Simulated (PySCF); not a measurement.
PySCF input file for B(H)3(CO) cation (CH₃BO), SMILES B.[C-]#[O+] (of its parts, which are bonded in the computed structure), charge +1, multiplicity 2, ωB97X-D3(BJ)/def2-TZVP. 

```python
import numpy as np
from pyscf import gto, scf, dft
from pyscf.geomopt import geometric_solver

mol = gto.M(
    atom='''
    B    -1.29166386    0.04634669   -0.00000000
    H    -1.62269031    0.42018261   -1.08538338
    H    -2.06328769   -0.86586924    0.00000000
    H    -1.62269031    0.42018262    1.08538338
    O     1.31965815   -0.00916595   -0.00000000
    C     0.20162041   -0.02215031    0.00000000
    ''',
    basis='def2-TZVP',
    charge=1,
    spin=1,
    max_memory=1600,
    verbose=3,
)
mf = dft.UKS(mol, xc='wb97x-d3bj').density_fit(auxbasis='def2-universal-jkfit')
mf.grids.level = 3
mf.conv_tol = 1e-9
mf.max_cycle = 100
mf.kernel()
fine, coarse = mf.grids, dft.Grids(mol).set(level=1).build(with_non0tab=True)
for _ in range(3):  # follow internal instabilities
    mf.grids = coarse
    mo, _, stable, _ = mf.stability(return_status=True, nroots=4)
    mf.grids = fine
    if stable:
        break
    mf.kernel(mf.make_rdm1(mo, mf.mo_occ))
grad = mf.nuc_grad_method()
grad.grid_response = mol.nao <= 150
conv, mol_eq = geometric_solver.kernel(grad, convergence_set='GAU_TIGHT', maxsteps=100)
print(mol_eq.tostring(format='xyz'))
mf.reset(mol_eq)
mf.kernel()
```

Program output:

```

WARN: HOMO -0.321504365060733 >= LUMO -0.321504365060733

converged SCF energy = -139.651298727264  <S^2> = 0.75620359  2S+1 = 2.006194
<class 'pyscf.df.df_jk.DFUKS'> wavefunction is stable in the internal stability analysis
[banner and settings of the optimiser left out]
Geometry optimization cycle 1
Cartesian coordinates (Angstrom)
 Atom        New coordinates             dX        dY        dZ
   B  -1.291664   0.046347   0.000000    0.000000 -0.000000  0.000000
   H  -1.622690   0.420183  -1.085383    0.000000  0.000000  0.000000
   H  -2.063288  -0.865869   0.000000    0.000000  0.000000  0.000000
   H  -1.622690   0.420183   1.085383    0.000000  0.000000  0.000000
   O   1.319658  -0.009166   0.000000   -0.000000  0.000000  0.000000
   C   0.201620  -0.022150   0.000000    0.000000  0.000000  0.000000

WARN: Mole.unit (angstrom) is changed to Bohr

converged SCF energy = -139.651298727176  <S^2> = 0.75620395  2S+1 = 2.0061944
--------------- DFUKS_Scanner gradients ---------------
         x                y                z
0 B    -0.0018345499    -0.0306500521    -0.0000000015
1 H     0.0072989455     0.0066228041     0.0136720759
2 H     0.0241092300     0.0158250938     0.0000000000
3 H     0.0072989451     0.0066228045    -0.0136720742
4 O     0.0165295185     0.0003829764    -0.0000000004
5 C    -0.0534020850     0.0011963769     0.0000000001
----------------------------------------------
cycle 1: E = -139.651298727  dE = -139.651  norm(grad) = 0.073954
Step    0 : Gradient = 3.019e-02/5.342e-02 (rms/max) Energy = -139.6512987272
Hessian Eigenvalues: 5.00000e-02 5.00000e-02 5.00000e-02 ... 2.50537e-01 3.29232e-01 1.59647e+00

Geometry optimization cycle 2
Cartesian coordinates (Angstrom)
 Atom        New coordinates             dX        dY        dZ
   B  -1.280972   0.101771  -0.000000    0.010692  0.055424 -0.000000
   H  -1.660368   0.361341  -1.131013   -0.037677 -0.058841 -0.045629
   H  -2.129475  -0.820502  -0.000000   -0.066188  0.045367 -0.000000
   H  -1.660368   0.361341   1.131013   -0.037677 -0.058841  0.045629
   O   1.382350  -0.013096   0.000000    0.062692 -0.003930  0.000000
   C   0.269779  -0.001329   0.000000    0.068158  0.020822  0.000000
converged SCF energy = -139.660067741417  <S^2> = 0.7556228  2S+1 = 2.0056149
--------------- DFUKS_Scanner gradients ---------------
         x                y                z
0 B    -0.0002370747    -0.0123985803    -0.0000000006
1 H     0.0018116600     0.0030922208    -0.0018873999
2 H     0.0038143872     0.0036099436     0.0000000001
3 H     0.0018116601     0.0030922207     0.0018873999
4 O     0.0045363475    -0.0004680001     0.0000000005
5 C    -0.0117369820     0.0030721930    -0.0000000006
----------------------------------------------
cycle 2: E = -139.660067741  dE = -0.00876901  norm(grad) = 0.0195491
Step    1 : Displace = 7.369e-02/8.340e-02 (rms/max) Trust = 1.000e-01 (=) Grad = 7.981e-03/1.240e-02 (rms/max) E (change) = -139.6600677414 (-8.769e-03) Quality = 1.211
Hessian Eigenvalues: 5.00000e-02 5.00000e-02 5.00000e-02 ... 2.68025e-01 3.18922e-01 1.59057e+00

Geometry optimization cycle 3
Cartesian coordinates (Angstrom)
 Atom        New coordinates             dX        dY        dZ
   B  -1.275526   0.149606   0.000000    0.005446  0.047835  0.000000
   H  -1.684101   0.327382  -1.132765   -0.023733 -0.033959 -0.001752
   H  -2.125934  -0.794187   0.000000    0.003541  0.026316  0.000000
   H  -1.684101   0.327382   1.132765   -0.023733 -0.033959  0.001752
   O   1.400253  -0.027398   0.000000    0.017903 -0.014302 -0.000000
   C   0.290355   0.006740   0.000000    0.020576  0.008069  0.000000
converged SCF energy = -139.660965702061  <S^2> = 0.75541747  2S+1 = 2.0054102
--------------- DFUKS_Scanner gradients ---------------
         x                y                z
0 B    -0.0013566113    -0.0019037386     0.0000000002
1 H     0.0009936228    -0.0004311798    -0.0021911077
2 H    -0.0008782343     0.0014073018     0.0000000002
3 H     0.0009936227    -0.0004311800     0.0021911077
4 O    -0.0009182125    -0.0000881848    -0.0000000006
5 C     0.0011658267     0.0014469784     0.0000000003
----------------------------------------------
cycle 3: E = -139.660965702  dE = -0.000897961  norm(grad) = 0.00494657
Step    2 : Displace = 3.530e-02/4.804e-02 (rms/max) Trust = 1.414e-01 (+) Grad = 2.019e-03/2.444e-03 (rms/max) E (change) = -139.6609657021 (-8.980e-04) Quality = 1.100
Hessian Eigenvalues: 5.00000e-02 5.00000e-02 5.00000e-02 ... 2.67471e-01 3.28027e-01 1.59737e+00

Geometry optimization cycle 4
Cartesian coordinates (Angstrom)
 Atom        New coordinates             dX        dY        dZ
   B  -1.274505   0.160576   0.000000    0.001021  0.010970 -0.000000
   H  -1.694826   0.330999  -1.125828   -0.010726  0.003616  0.006937
   H  -2.109641  -0.801396  -0.000000    0.016293 -0.007209 -0.000000
   H  -1.694826   0.330999   1.125828   -0.010726  0.003616 -0.006937
[...]
Step    4 : Displace = 1.279e-02/2.165e-02 (rms/max) Trust = 2.828e-01 (+) Grad = 5.266e-04/8.620e-04 (rms/max) E (change) = -139.6611607226 (-5.262e-05) Quality = 1.058
Hessian Eigenvalues: 4.99891e-02 5.00000e-02 5.00000e-02 ... 2.81616e-01 3.18131e-01 1.59460e+00

Geometry optimization cycle 6
Cartesian coordinates (Angstrom)
 Atom        New coordinates             dX        dY        dZ
   B  -1.272577   0.170159   0.000000    0.000508  0.001348 -0.000000
   H  -1.706001   0.337603  -1.119478   -0.001100  0.000163  0.000152
   H  -2.088615  -0.811899  -0.000000    0.002474 -0.000711 -0.000000
   H  -1.706001   0.337603   1.119478   -0.001100  0.000163 -0.000152
   O   1.401685  -0.049565  -0.000000   -0.000483 -0.002428 -0.000000
   C   0.292454   0.005624   0.000000   -0.000301  0.001464 -0.000000
converged SCF energy = -139.661164163723  <S^2> = 0.75547361  2S+1 = 2.0054661
--------------- DFUKS_Scanner gradients ---------------
         x                y                z
0 B    -0.0003453375     0.0002548502    -0.0000000006
1 H     0.0000526634     0.0000085548     0.0000728556
2 H     0.0000272651    -0.0000407493     0.0000000007
3 H     0.0000526631     0.0000085545    -0.0000728553
4 O     0.0000291364     0.0002729059    -0.0000000003
5 C     0.0001836295    -0.0005041166     0.0000000004
----------------------------------------------
cycle 6: E = -139.661164164  dE = -3.44117e-06  norm(grad) = 0.000752396
Step    5 : Displace = 1.801e-03/2.696e-03 (rms/max) Trust = 3.000e-01 (+) Grad = 3.072e-04/5.365e-04 (rms/max) E (change) = -139.6611641637 (-3.441e-06) Quality = 1.554
Hessian Eigenvalues: 4.97213e-02 5.00000e-02 5.00000e-02 ... 2.72681e-01 3.19472e-01 1.59453e+00

Geometry optimization cycle 7
Cartesian coordinates (Angstrom)
 Atom        New coordinates             dX        dY        dZ
   B  -1.272004   0.171259  -0.000000    0.000573  0.001100 -0.000000
   H  -1.706829   0.337467  -1.119458   -0.000829 -0.000136  0.000020
   H  -2.086519  -0.812125  -0.000000    0.002096 -0.000226 -0.000000
   H  -1.706829   0.337467   1.119458   -0.000829 -0.000136 -0.000020
   O   1.401032  -0.052686   0.000000   -0.000652 -0.003121  0.000000
   C   0.292090   0.008144  -0.000000   -0.000363  0.002519 -0.000000
converged SCF energy = -139.661166356522  <S^2> = 0.75546995  2S+1 = 2.0054625
--------------- DFUKS_Scanner gradients ---------------
         x                y                z
0 B     0.0001541994     0.0000755647    -0.0000000002
1 H    -0.0000184013     0.0000120172    -0.0000295345
2 H    -0.0000205902    -0.0000644560     0.0000000012
3 H    -0.0000184014     0.0000120163     0.0000295353
4 O     0.0000222543     0.0000488670    -0.0000000002
5 C    -0.0001190545    -0.0000840033     0.0000000002
----------------------------------------------
cycle 7: E = -139.661166357  dE = -2.1928e-06  norm(grad) = 0.00024676
Step    6 : Displace = 1.986e-03/2.774e-03 (rms/max) Trust = 3.000e-01 (=) Grad = 1.007e-04/1.717e-04 (rms/max) E (change) = -139.6611663565 (-2.193e-06) Quality = 1.082
Hessian Eigenvalues: 4.93719e-02 5.00000e-02 5.00000e-02 ... 2.76212e-01 3.27406e-01 1.59445e+00

Geometry optimization cycle 8
Cartesian coordinates (Angstrom)
 Atom        New coordinates             dX        dY        dZ
   B  -1.272023   0.171297  -0.000000   -0.000020  0.000038 -0.000000
   H  -1.706844   0.337375  -1.119431   -0.000015 -0.000093  0.000027
   H  -2.086581  -0.811861  -0.000000   -0.000062  0.000264 -0.000000
   H  -1.706844   0.337375   1.119431   -0.000015 -0.000093 -0.000027
   O   1.401066  -0.053096   0.000000    0.000034 -0.000410  0.000000
   C   0.292169   0.008436  -0.000000    0.000078  0.000293 -0.000000
converged SCF energy = -139.661166446619  <S^2> = 0.75546723  2S+1 = 2.0054598
--------------- DFUKS_Scanner gradients ---------------
         x                y                z
0 B     0.0000916166     0.0000282660    -0.0000000004
1 H    -0.0000085869     0.0000007660    -0.0000115975
2 H    -0.0000168945    -0.0000282846     0.0000000011
3 H    -0.0000085875     0.0000007655     0.0000115989
4 O     0.0000136769     0.0000123060    -0.0000000005
5 C    -0.0000712216    -0.0000138217     0.0000000010
----------------------------------------------
cycle 8: E = -139.661166447  dE = -9.00976e-08  norm(grad) = 0.000127663
Step    7 : Displace = 2.209e-04/3.884e-04 (rms/max) Trust = 3.000e-01 (=) Grad = 5.212e-05/9.588e-05 (rms/max) E (change) = -139.6611664466 (-9.010e-08) Quality = 1.319
Hessian Eigenvalues: 4.73726e-02 5.00000e-02 5.00000e-02 ... 2.50537e-01 2.92803e-01 1.59250e+00

Geometry optimization cycle 9
Cartesian coordinates (Angstrom)
 Atom        New coordinates             dX        dY        dZ
   B  -1.272074   0.171275  -0.000000   -0.000051 -0.000022 -0.000000
   H  -1.706821   0.337416  -1.119414    0.000024  0.000041  0.000017
   H  -2.086706  -0.811673  -0.000000   -0.000124  0.000188 -0.000000
   H  -1.706821   0.337416   1.119413    0.000024  0.000041 -0.000017
   O   1.401121  -0.053333   0.000000    0.000055 -0.000238 -0.000000
   C   0.292243   0.008427  -0.000000    0.000074 -0.000010 -0.000000
converged SCF energy = -139.66116646454  <S^2> = 0.75546557  2S+1 = 2.0054581
--------------- DFUKS_Scanner gradients ---------------
         x                y                z
0 B     0.0000169147    -0.0000019101    -0.0000000036
1 H    -0.0000018659    -0.0000017033     0.0000021752
2 H    -0.0000042907    -0.0000013114     0.0000000016
3 H    -0.0000018661    -0.0000017047    -0.0000021758
4 O     0.0000004270     0.0000011760     0.0000000001
5 C    -0.0000093159     0.0000054538     0.0000000009
----------------------------------------------
cycle 9: E = -139.661166465  dE = -1.792e-08  norm(grad) = 2.12183e-05
Step    8 : Displace = 8.028e-05/1.183e-04 (rms/max) Trust = 3.000e-01 (=) Grad = 8.662e-06/1.702e-05 (rms/max) E (change) = -139.6611664645 (-1.792e-08) Quality = 1.144
Hessian Eigenvalues: 4.21109e-02 5.00000e-02 5.00000e-02 ... 2.50537e-01 2.87198e-01 1.59279e+00

Geometry optimization cycle 10
Cartesian coordinates (Angstrom)
 Atom        New coordinates             dX        dY        dZ
   B  -1.272085   0.171305  -0.000000   -0.000011  0.000030  0.000000
   H  -1.706807   0.337474  -1.119418    0.000014  0.000058 -0.000005
   H  -2.086735  -0.811608  -0.000000   -0.000029  0.000066  0.000000
   H  -1.706807   0.337474   1.119418    0.000014  0.000058  0.000005
   O   1.401124  -0.053473  -0.000000    0.000004 -0.000140 -0.000000
   C   0.292251   0.008355  -0.000000    0.000008 -0.000072  0.000000
converged SCF energy = -139.661166466859  <S^2> = 0.75546516  2S+1 = 2.0054577
--------------- DFUKS_Scanner gradients ---------------
         x                y                z
0 B     0.0000024036    -0.0000031753    -0.0000000044
1 H    -0.0000018380    -0.0000011300     0.0000017819
2 H    -0.0000008361     0.0000010587     0.0000000021
3 H    -0.0000018402    -0.0000011316    -0.0000017800
4 O    -0.0000048790     0.0000041086     0.0000000005
5 C     0.0000069662     0.0000002734    -0.0000000007
----------------------------------------------
cycle 10: E = -139.661166467  dE = -2.31921e-09  norm(grad) = 1.1074e-05
Step    9 : Displace = 1.465e-05/2.138e-05 (rms/max) Trust = 3.000e-01 (=) Grad = 4.521e-06/6.972e-06 (rms/max) E (change) = -139.6611664669 (-2.319e-09) Quality = 2.235
Hessian Eigenvalues: 4.21109e-02 5.00000e-02 5.00000e-02 ... 2.50537e-01 2.87198e-01 1.59279e+00
Converged! =D

6
XYZ from PySCF
B          -1.27208482        0.17130503       -0.00000005
H          -1.70680732        0.33747378       -1.11941844
H          -2.08673453       -0.81160758       -0.00000012
H          -1.70680735        0.33747382        1.11941832
O           1.40112411       -0.05347341       -0.00000000
C           0.29225072        0.00835491       -0.00000003
converged SCF energy = -139.661166466838  <S^2> = 0.75546525  2S+1 = 2.0054578
```

Self-consistency was reached.

Cost: roughly 80 core-seconds.
